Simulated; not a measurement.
Dispersion coefficients C6 (hartree bohr^6) between ground-configuration atoms and ions, from the Casimir-Polder integral (3/pi) of alpha_A(iw) alpha_B(iw). All-electron calculation, scalar-relativistic Kohn-Sham, exchange-only LDA, spin-polarised, spherical densities, finite nucleus; Fermi nuclear charge, rms radius of each element as measured or else 0.836 A^(1/3) + 0.57 fm. Program: a radial shooting solver on a logarithmic mesh with Libxc functionals. Response by self-consistent Sternheimer equations with the Hartree and adiabatic exchange-only LDA kernel, the relativistic mass of each level held fixed and spin-orbit coupling left out.

C6,Zn,Ga+,Ge2+,As3+,Se4+,Br5+,Kr6+,Rb7+,Sr8+
Zn,285.9,,,,,,,,
Ga+,154.9,87.31,,,,,,,
Ge2+,100.2,57.82,38.86,,,,,,
As3+,70.76,41.49,28.18,20.60,,,,,
Se4+,52.67,31.28,21.42,15.75,12.11,,,,
Br5+,40.67,24.40,16.83,12.44,9.602,7.639,,,
Kr6+,32.26,19.53,13.54,10.05,7.789,6.215,5.070,,
Rb7+,26.12,15.93,11.10,8.275,6.431,5.146,4.208,3.499,
Sr8+,21.51,13.20,9.244,6.913,5.387,4.321,3.540,2.950,2.491

Static polarisabilities (bohr^3): Zn ([Ar] 3d10 4s2) 39.14, Ga+ ([Ar] 3d10 4s2) 17.23, Ge2+ ([Ar] 3d10 4s2) 10.01, As3+ ([Ar] 3d10 4s2) 6.583, Se4+ ([Ar] 3d10 4s2) 4.650, Br5+ ([Ar] 3d10 4s2) 3.445, Kr6+ ([Ar] 3d10 4s2) 2.641, Rb7+ ([Ar] 3d10 4s2) 2.078, Sr8+ ([Ar] 3d10 4s2) 1.670. The combination rule 2 Ca Cb / ((alpha_b/alpha_a) Ca + (alpha_a/alpha_b) Cb) gives 19.05 for Ga+-Kr6+, against 19.53 from the integral.

Timing: 9 timed runs behind this took 0.61 to 3.3 s of wall time each (median 0.62 s), on one thread (processor not recorded).
